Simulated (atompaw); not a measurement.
## Pseudopotential generation for thorium: PAW (atompaw), PBE, scalar-relativistic.

Th, PAW, made with atompaw 4.2.0.5 (PBE, scalar-relativistic). Core [Xe] 4f14 5d10, reference 5f0 6s2 6p6 6d2.5 7s1.5 7p0. Waves: 6s (bound): rc 2.90 bohr; 7s (bound): rc 2.25 bohr; 6p (bound): rc 3.00 bohr; 7p (bound, empty): rc 3.00 bohr; 6d (bound): rc 3.00 bohr; 6d channel at 1.1 Ry: rc 3.00 bohr; 5f (bound, empty): rc 3.00 bohr; 5f channel at 0.1 Ry: rc 1.65 bohr. Local part: troulliermartins scheme with l = 4 at 0.5 Ry, radius 2.20 bohr. Core correction: smooth core density matched at 2.65 bohr. Augmentation charge: besselshape compensation charge, radius 2.80 bohr; PAW radius 3.00 bohr; waves and projectors: custom rrkj gramschmidtortho.

**Question.** Does this generation succeed?

**Answer.** No. atompaw 4.2.0.5 stopped with "atompaw: The overlap operator has at least one negative eigenvalue!": the overlap operator built from these waves and projectors is not positive definite.

The atompaw run behind this lasted 13 s of wall time on one thread (processor not recorded).
